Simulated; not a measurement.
HO$_{4}$S, charge -1, singlet, geometry from GFN2-xTB (a state made from the parent by changing its charge) (the hydrogen sulfate anion in the gas phase).

Input for the program:
Input:
```yaml
crystal:
  periodic: [false, false, false]
  atoms:
    - {symbol: O, position_ang: [-0.62050133, 1.34233342, -0.06705270]}
    - {symbol: S, position_ang: [-0.13544151, -0.02776763, 0.02131746]}
    - {symbol: O, position_ang: [0.02178019, -0.49165105, 1.39326587]}
    - {symbol: O, position_ang: [-0.77967893, -0.96380427, -0.87265814]}
    - {symbol: O, position_ang: [1.43686759, 0.08496572, -0.51912808]}
    - {symbol: H, position_ang: [1.69932377, 0.66953173, 0.18350485]}
basis:
  gaussian:
    orbitals: def2-TZVPP
hamiltonian:
  xc: cam_b3lyp
total_charge: -1
```

Problem. What number of basis functions does the program with CAM-B3LYP/def2-TZVPP give?

Solution. 180

Problem. Estimate the total energy that CAM-B3LYP/def2-TZVPP returns for this input.

Solution. -699.846724 Ha
